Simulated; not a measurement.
Values are calculated unless marked as measured or tabulated.
Problem. These are the eigenvalues of the occupied orbitals of an atom or ion with whole-number occupations (hartree). Level of theory: scalar-relativistic Kohn-Sham, PBEsol, spin-polarised, spherical densities, finite nucleus; Fermi nuclear charge, rms radius of each element as measured or else 0.836 A^(1/3) + 0.57 fm (a radial shooting solver on a logarithmic mesh with Libxc functionals).

1s up: -4765.932
1s down: -4765.917
2s up: -936.2021
2s down: -936.1939
2p up: -773.0964
2p down: -773.0846
3s up: -266.4925
3s down: -266.4831
3p up: -221.6037
3p down: -221.5935
3d up: -185.1970
3d down: -185.1872
4s up: -95.24576
4s down: -95.22941
4p up: -80.42471
4p down: -80.40600
4d up: -66.45055
4d down: -66.42878
4f up: -52.09559
4f down: -52.07313
5s up: -45.73003
5s down: -45.61444
5p up: -40.23609

Which element is it, and in what charge state? The configuration may be excited. Open shells, if any, are filled with parallel spins first.

Solution. Z = 96, curium, charge +33: Cm33+ in [Kr] 4d10 4f14 5s2 5p1. The list shows which subshells hold electrons but not how many an open one holds; the 1s level, -4765.9 hartree, gives Z - s = 97.6 by -(Z - s)^2/2, which with screening and relativity narrows Z to a few neighbours, and the depths of the outer levels then fix element, charge and occupations together.

Run time: the run behind this needed 0.27 s on one thread (processor not recorded).
